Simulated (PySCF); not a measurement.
**Magnetisability: SMILES C#C[SiH2][GeH3], C$_{2}$H$_{6}$GeSi**

Geometry (Å), atoms numbered from 1 in this order:
```xyz
10

C     2.5478   -1.0344    0.1022
C     1.6672   -0.2153    0.1100
Si    0.2701    0.9958    0.1162
Ge   -1.7339   -0.1768   -0.1597
H     3.3247   -1.7447    0.0964
H     0.3025    1.7089    1.3986
H     0.4934    1.9424   -0.9830
H    -2.9651    0.6843   -0.1749
H    -1.8551   -0.9650   -1.4306
H    -2.0425   -1.1905    0.9023
```

Theory: PySCF 2.14.0, GIAO OLYP/pcSseg-1 magnetisability, non-relativistic, IEF-PCM dichloromethane. Geometry: GFN2-xTB.

The calculation is non-relativistic, which matters for the atoms heavier than Zn.

Task: What are the magnetisability and the molar susceptibility?

Result: Isotropic -1115 × 10⁻³⁰ J/T², or -67.2 × 10⁻⁶ cm³/mol; principal values -1205, -1071, -1070 × 10⁻³⁰ J/T², anisotropy 135 × 10⁻³⁰ J/T² (root of half the summed squared differences of the principal values). The susceptibility is in cgs units.

Task: Split it along the inertial axes a, b, c into diamagnetic and paramagnetic parts about the centre of mass, with the quadrupole moment.

Result: 
```tsv
axis	χ (10⁻⁶ cm³/mol)	diamagnetic (10⁻⁶ cm³/mol)	paramagnetic (10⁻⁶ cm³/mol)	summed x² of all electrons (Å²)	quadrupole Θ (D Å)
a	-69.1	-248.8	179.7	178.2	+1.84
b	-67.9	-821.0	753.1	43.3	+1.38
c	-64.5	-939.4	875.0	15.4	-3.21
```
Anisotropies 2χaa − χbb − χcc = -5.9 and 2χbb − χaa − χcc = -2.2 × 10⁻⁶ cm³/mol. Θ is traceless in Buckingham's convention.

The PySCF run behind this (10 atoms in its input) took 12 s (wall time) on one thread of Arm Neoverse V1, with a peak memory of 0.63 GiB. The host was shared, so the time is rough.
